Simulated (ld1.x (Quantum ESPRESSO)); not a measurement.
## Sr TM: all-electron and pseudo phase curves

Sr, norm-conserving Troullier–Martins (Kleinman–Bylander form), made with ld1.x (Quantum ESPRESSO) 7.5 (PBE, scalar-relativistic). Core [Ar] 3d10 4s2, reference 4p6 4d0 5s2 5p0. Waves: 4p (bound): rc 1.65 bohr; 4d (bound, empty): rc 2.05 bohr; 5s (bound): rc 2.70 bohr. Local part: the s channel. Core correction: none.

The phase is arctan(r·u′/u) with u = r·R(r), unwrapped; energies in Ry, scanned from -4 to 5 Ry. A pole is an energy at which the radial function vanishes at the test radius. The pseudo phase is shifted by a multiple of π to meet the all-electron one at the reference energy, and phase errors are pseudo minus all-electron; the curves can meet again beyond the range given. Levels narrower than the energy grid can be missing from the lists of poles.

Task: For each channel, where are the poles, and over which energies does the pseudopotential scatter like the atom?

Result:

```tsv
channel	radius (bohr)	reference energy (Ry)	poles, all-electron	poles, pseudo	unbroken range about the reference energy with phases within 0.05 rad	phase error 1 Ry above the reference energy (rad)
s	2.95	-0.26	-2.95, 2.56	0.88, 4.11	-2.5 to 0.0	-0.345
p	2.95	-1.68	-1.52, 3.62	-1.51	-1.8 to -0.6	+0.043
d	2.95	-0.09	0.66	0.75	below 1.1	+0.037
```

Phases in the s channel:

| E (Ry) | all-electron | pseudo |
| --- | --- | --- |
| -4.00 | 1.365 | -1.757 |
| -3.76 | 1.350 | -1.764 |
| -3.52 | 1.325 | -1.771 |
| -3.28 | 1.259 | -1.780 |
| -3.04 | -0.877 | -1.789 |
| -2.80 | -1.698 | -1.800 |
| -2.56 | -1.755 | -1.812 |
| -2.32 | -1.785 | -1.826 |
| -2.08 | -1.810 | -1.843 |
| -1.84 | -1.835 | -1.863 |
| -1.60 | -1.863 | -1.888 |
| -1.36 | -1.898 | -1.919 |
| -1.12 | -1.942 | -1.960 |
| -0.88 | -2.002 | -2.017 |
| -0.64 | -2.091 | -2.100 |
| -0.40 | -2.231 | -2.233 |
| -0.16 | -2.479 | -2.482 |
| 0.08 | -2.933 | -3.000 |
| 0.32 | -3.556 | -3.791 |
| 0.56 | -4.019 | -4.330 |
| 0.80 | -4.272 | -4.633 |
| 1.04 | -4.416 | -4.893 |
| 1.28 | -4.506 | -5.318 |
| 1.52 | -4.568 | -6.348 |
| 1.76 | -4.614 | -7.153 |
| 2.00 | -4.650 | -7.436 |
| 2.24 | -4.679 | -7.568 |
| 2.48 | -4.704 | -7.646 |
| 2.72 | -4.727 | -7.699 |
| 2.96 | -4.747 | -7.739 |
| 3.20 | -4.768 | -7.770 |
| 3.44 | -4.787 | -7.796 |
| 3.68 | -4.808 | -7.819 |
| 3.92 | -4.830 | -7.839 |
| 4.16 | -4.855 | -7.858 |
| 4.40 | -4.885 | -7.877 |
| 4.64 | -4.920 | -7.895 |
| 4.88 | -4.967 | -7.915 |

The run behind this took 2.1 s of wall time on one thread (processor not recorded).
